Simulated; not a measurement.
All-electron atom: No2+ in [Rn] 5f14. Method: scalar-relativistic Kohn-Sham, LDA (Slater exchange, Perdew-Wang correlation), spin-unpolarised, spherical densities, finite nucleus; Fermi nuclear charge, rms radius 5.9 fm (estimated from 0.836 A^(1/3) + 0.57 fm); computed with a radial shooting solver on a logarithmic mesh with Libxc functionals.

Radial electron density D(r) = 4 pi r^2 rho(r):

```
   r/bohr * D(r) (the largest magnitude, 206, reaches the edge; | marks zero)
 0.001081 |          *
 0.001477 |               *
 0.002034 |                     *
 0.002779 |                           *
 0.003796 |                                  *
 0.005228 |                                      *
 0.007142 |                                        *
 0.009757 |                                      *
  0.01333 |                                  *
  0.01836 |                                    *
  0.02508 |                                              *
  0.03426 |                                                      *
   0.0468 |                                                  *
  0.06446 |                                           *
  0.08806 |                                                  *
   0.1203 |                                                  *
   0.1643 |                                   *
   0.2263 |                                       *
   0.3092 |                                *
   0.4224 |                *
   0.5817 |              *
   0.7947 |          *
    1.086 |     *
    1.483 |  *
    2.043 |*
    2.791 *
    3.812 *
    5.208 *
```

D(r) has 5 maxima, at r = 0.00686, 0.0362, 0.103, 0.247, 0.563 bohr, and minima at 0.0146, 0.0639, 0.178, 0.500 bohr, inside which lie 1.81, 10.66, 30.20, 63.36 electrons.

Timing: the run behind this needed 0.24 s (wall time) on one thread (processor not recorded).
